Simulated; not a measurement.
Geometry optimisation, RKS PBE-D4/def2-SVP.

The input (input.yaml):

```yaml
crystal:
  periodic: [false, false, false]
  atoms:
    - { symbol: Sn, position_ang: [-0.012308, -0.014032, 0.44169] }
    - { symbol: H, position_ang: [0.359696, -1.0684, 1.752885] }
    - { symbol: "N", position_ang: [2.050171, 0.096658, 0.692507] }
    - { symbol: C, position_ang: [2.778409, -1.120103, 0.96648] }
    - { symbol: H, position_ang: [2.134066, -1.849382, 1.50573] }
    - { symbol: H, position_ang: [3.181939, -1.630999, 0.053665] }
    - { symbol: H, position_ang: [3.657162, -0.905996, 1.622402] }
    - { symbol: C, position_ang: [2.861911, 1.087247, 0.006695] }
    - { symbol: H, position_ang: [3.280318, 0.741882, -0.974255] }
    - { symbol: H, position_ang: [2.277016, 2.010389, -0.187663] }
    - { symbol: H, position_ang: [3.738288, 1.381795, 0.634446] }
    - { symbol: H, position_ang: [-0.768137, 1.520826, 0.514283] }
    - { symbol: O, position_ang: [-0.790365, -0.793024, -1.258864] }
    - { symbol: H, position_ang: [-0.456967, -1.701563, -1.393001] }
basis:
  gaussian: { orbitals: def2-SVP }
hamiltonian:
  xc: pbe
  dispersion: d4
relax:
  f_tol: 0.03
  max_steps: 50
```

Launched with:

```bash
$ dft run input.yaml --threads 4 --pin off --max-ram 5120MiB --backend cpu --events-out ev --progress --plain --runs-dir out
```

Where does it end, and by what steps?

It converged. After 6 steps the energy has fallen by 0.530 eV; H2 moved furthest, 0.78 Å.

```json
{"step": "0", "energy less start (eV)": "0.0000", "largest force component (eV/Å)": "1.231", "accepted": "yes"}
{"step": "1", "energy less start (eV)": "-0.2796", "largest force component (eV/Å)": "0.787", "accepted": "yes"}
{"step": "2", "energy less start (eV)": "-0.4259", "largest force component (eV/Å)": "0.397", "accepted": "yes"}
{"step": "3", "energy less start (eV)": "-0.5015", "largest force component (eV/Å)": "0.176", "accepted": "yes"}
{"step": "4", "energy less start (eV)": "-0.5087", "largest force component (eV/Å)": "0.394", "accepted": "yes"}
{"step": "5", "energy less start (eV)": "-0.5283", "largest force component (eV/Å)": "0.067", "accepted": "yes"}
{"step": "6", "energy less start (eV)": "-0.5298", "largest force component (eV/Å)": "0.022", "accepted": "yes"}
```

```xyz
14
Properties=species:S:1:pos:R:3
Sn 0.053 -0.065 0.557
H -0.415 -1.186 1.790
N 2.100 0.061 0.697
C 2.884 -1.121 0.982
H 2.296 -1.853 1.575
H 3.258 -1.649 0.066
H 3.787 -0.862 1.587
C 2.809 1.076 -0.053
H 3.169 0.728 -1.055
H 2.168 1.966 -0.222
H 3.709 1.425 0.509
H -0.563 1.538 0.608
O -0.619 -0.689 -1.250
H -0.345 -1.612 -1.414
```

Whether the end is a true minimum wasn't checked by a vibrational analysis.

The run took 7.4 s on 4 threads of Intel(R) Xeon(R) 6975P-C (Granite Rapids) (shared host), peak memory 0.2 GiB.
